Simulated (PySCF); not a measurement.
Finite-field polarisability of As²⁺ (arsenic, charge +2)

[Ar] 3d10 4s2 4p1, 2P determinant. All numbers are calculated (PySCF 2.14, a scalar-relativistic core potential, in aug-cc-pVQZ-PP with ECP10MDF (7s6p5d3f2g, 89 functions)). Frozen: 3s2 3p6 3d10. Energy changes in a uniform field (μhartree):

| axis | F (au) | HF | MP2 | CCSD | CCSD(T) |
| --- | --- | --- | --- | --- | --- |
| x | 0.0043 | -100.533 | -98.731 | -97.903 | -97.873 |
| x | 0.0086 | -402.166 | -394.962 | -391.648 | -391.527 |
| y | 0.0043 | -99.523 | -98.023 | -97.441 | -97.440 |
| y | 0.0086 | -398.216 | -392.220 | -389.890 | -389.890 |

By symmetry the remaining axis equals x.

(1) Derive α along x at CCSD(T) from the two fields.

(2) And the mean polarisability at each level?

Answers

(1) With ΔE = −αF²/2 − γF⁴/24, α = −(16 ΔE(F) − ΔE(2F))/(6F²) = 10.59 bohr³.

(2) The components xx, yy, zz at CCSD(T) are 10.59, 10.54, 10.59, the third axis being equal by symmetry to one of the two computed. Means: HF 10.84, MP2 10.65, CCSD 10.57, CCSD(T) 10.57 bohr³.
